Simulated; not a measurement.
One change: `CC(C)O[Si]F` becomes `CC(C)O[SiH](F)Cl`.

PBE0-D4/def2-TZVP geometries, multiplicity 1. Each molecule was computed in one conformer, which needn't be the lowest.

```
                                          property  `CC(C)O[Si]F`
                 LUMO energy (PBE/def2-TZVPP) / eV          -2.16
  size of the dipole moment (B3LYP/def2-TZVPP) / D           1.72
               LUMO energy (B3LYP/def2-TZVPP) / eV          -1.55
           HOMO–LUMO gap (ωB97M-V/def2-TZVPP) / eV          10.29
size of the dipole moment (ωB97M-V/def2-TZVPP) / D           1.65
               HOMO–LUMO gap (PBE/def2-TZVPP) / eV           4.14
```

Give the same properties after the change, and the shifts. (Estimate.)

The program gave:
```csv
property,`CC(C)O[SiH](F)Cl`,shift
LUMO energy (PBE/def2-TZVPP) / eV,0.12,2.28
size of the dipole moment (B3LYP/def2-TZVPP) / D,1.81,0.09
LUMO energy (B3LYP/def2-TZVPP) / eV,0.70,2.25
HOMO–LUMO gap (ωB97M-V/def2-TZVPP) / eV,13.75,3.46
size of the dipole moment (ωB97M-V/def2-TZVPP) / D,1.81,0.16
HOMO–LUMO gap (PBE/def2-TZVPP) / eV,7.41,3.27
```

With PBE0 the HOMO falls by 1.37 eV and the LUMO rises by 2.36 eV, so the gap widens by about 3.73 eV. PBE moves the HOMO by -1.00 eV and ωB97M-V by -1.57 eV. Dipoles are sizes alone; their direction can turn.

B3LYP here is the variant with VWN-RPA as its local correlation; programs differ in this.

Positive LUMOs are unbound, so they and the gaps depend on the basis.

Wall times of runs on species here (13 to 15 atoms): PBE0-D4/def2-TZVPP single point (2 runs), 2.9 to 8.5 s each on 2 to 4 threads, plus one NVIDIA H100 GPU for one of the runs; PBE0-D4/def2-TZVP relaxation (2 runs), 2.4 to 3.3 min each on 2 to 4 threads, plus one NVIDIA H100 GPU for one of the runs. They ran on AMD EPYC 7R13 or Intel Xeon at 2.5 GHz. The hosts and some GPUs were shared, and the program was a development build.
